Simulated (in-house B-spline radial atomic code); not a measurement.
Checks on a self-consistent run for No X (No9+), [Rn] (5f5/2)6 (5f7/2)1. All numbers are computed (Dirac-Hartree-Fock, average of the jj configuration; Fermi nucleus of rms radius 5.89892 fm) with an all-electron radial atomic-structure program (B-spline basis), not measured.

| orbital | q | ε (Eh) | <1/r> | <r²> | small-component weight |
| --- | --- | --- | --- | --- | --- |
| 1s1/2 | 2 | -5532.69659 | 149.404 | 0.000192866 | 0.16279 |
| 2s1/2 | 2 | -1088.94279 | 38.7685 | 0.00278781 | 0.039235 |
| 2p1/2 | 2 | -1053.45655 | 38.8066 | 0.00187178 | 0.039499 |
| 2p3/2 | 4 | -814.90861 | 25.6991 | 0.0030232 | 0.031792 |
| 3s1/2 | 2 | -291.62946 | 13.9034 | 0.018133 | 0.013672 |
| 3p1/2 | 2 | -275.33942 | 13.8215 | 0.0161143 | 0.013653 |
| 3p3/2 | 4 | -218.39577 | 10.3506 | 0.0220888 | 0.0114 |
| 3d3/2 | 4 | -193.37936 | 10.2305 | 0.0164043 | 0.011251 |
| 3d5/2 | 6 | -182.62607 | 9.61523 | 0.0179553 | 0.010728 |
| 4s1/2 | 2 | -84.81496 | 5.94951 | 0.082336 | 0.0051402 |
| 4p1/2 | 2 | -77.17224 | 5.84403 | 0.0810731 | 0.0050461 |
| 4p3/2 | 4 | -61.38554 | 4.68689 | 0.105568 | 0.0042294 |
| 4d3/2 | 4 | -49.42171 | 4.50755 | 0.102433 | 0.0039938 |
| 4d5/2 | 6 | -46.61794 | 4.29007 | 0.10976 | 0.0037978 |
| 4f5/2 | 6 | -30.90323 | 4.04929 | 0.0980323 | 0.003436 |
| 4f7/2 | 8 | -30.03871 | 3.96068 | 0.101811 | 0.0033429 |
| 5s1/2 | 2 | -24.88194 | 2.69309 | 0.334129 | 0.0017821 |
| 5p1/2 | 2 | -21.66134 | 2.58018 | 0.355096 | 0.0016764 |
| 5p3/2 | 4 | -17.34505 | 2.15952 | 0.454205 | 0.0013891 |
| 5d3/2 | 4 | -12.61588 | 1.94714 | 0.536718 | 0.0011688 |
| 5d5/2 | 6 | -11.63601 | 1.86819 | 0.571847 | 0.0011063 |
| 5f5/2 | 6 | -6.26710 | 1.50576 | 0.841121 | 0.0007557 |
| 5f7/2 | 1 | -6.05843 | 1.47405 | 0.877072 | 0.00073146 |
| 6s1/2 | 2 | -8.03466 | 1.22771 | 1.38028 | 0.00053475 |
| 6p1/2 | 2 | -6.81335 | 1.15459 | 1.54931 | 0.00048907 |
| 6p3/2 | 4 | -5.76130 | 0.974497 | 2.00202 | 0.00037974 |

Electron-electron repulsion V_ee = 12381.3534 hartree.

Question: What total energy follows from the eigenvalues?

Answer: The eigenvalues count the repulsion twice, so E = Σqε - V_ee = -24338.410 - 12381.353 = -36719.763 hartree; the run printed -36719.763.

Question: Does the Dirac virial theorem hold?

Answer: For a point nucleus E = -2c²Σq·w, with w the small-component weight. Here Σq·w = 0.97588 and c = 137.0360, so the ratio E/(-2c²Σq·w) is 1.001854; the finite nucleus accounts for the departure from 1.

Question: What diamagnetic shielding (Lamb formula) and susceptibility (Langevin formula) do the radii give?

Answer: σ = (α²/3)Σq<1/r> = 951.661/(3·137.036²) = 16892 ppm, and χ = -0.79199×10⁻⁶·Σq<r²> = -25.45×10⁻⁶ cm³/mol with Σq<r²> = 32.136 bohr². Both are non-relativistic formulas without the paramagnetism of open shells; for so heavy an element the full relativistic shielding is larger by tens of per cent and can be twice as large.

The calculation behind this needed 1.3 s on one thread (processor not recorded).
